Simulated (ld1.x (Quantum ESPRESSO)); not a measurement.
Pseudopotential generation for xenon (Xe): TM, PBE, scalar-relativistic.

```json
{
  "Element": "Xe (Z = 54)",
  "Generator": "ld1.x (Quantum ESPRESSO) 7.5",
  "Type": "norm-conserving Troullier–Martins (Kleinman–Bylander form)",
  "Functional": "PBE",
  "Relativity": "scalar-relativistic",
  "Frozen core": "[Kr] 4d10",
  "Valence charge": "8",
  "Reference configuration": "5s2 5p6",
  "Partial waves": "5s (bound): rc 1.46 bohr; 5p (bound): rc 1.74 bohr; 5d channel at -0.1 Ry: rc 1.52 bohr",
  "Local potential": "the d channel",
  "Core correction": "none"
}
```

All-electron outer shells of the reference configuration (PBE, scalar-relativistic, ld1.x):

| shell | level (eV) | outermost node (bohr) | outermost maximum (bohr) |
| --- | --- | --- | --- |
| 4p | -141.27 | 0.36 | 0.69 |
| 4d | -59.38 | 0.34 | 0.75 |
| 5s | -19.74 | 0.85 | 1.63 |
| 5p | -8.23 | 0.92 | 1.91 |

Q: Estimate the cutoffs (Ry, on a coarse ladder) from which the occupation-weighted sum of valence levels, in a spherical-Bessel basis at the reference potential, stays within 10 and 1 mRy of its value at 400 Ry.

A: 40 Ry and 90 Ry.

Q: What does a ghost test show?

A: Ghost states, extra bound levels that the all-electron valence spectrum of the same l lacks: s at -994.6 eV, p at -463.1 eV. A true bound ghost makes a file unfit for plane-wave use.

Q: Which valence shell sets the plane-wave cutoff?

A: 5s: its level needs 70 Ry to come within 1 mRy, against 40 Ry for 5p.

Its largest configuration-test error is -27 meV (5s2 5p3). 1 of 6 tests not solved or not reliable. Not counted: 5s2 5p2 (solver errors, printed error -24.2 eV).

Time and hardware: the run behind this took 1.8 s of wall time on one thread (processor not recorded).
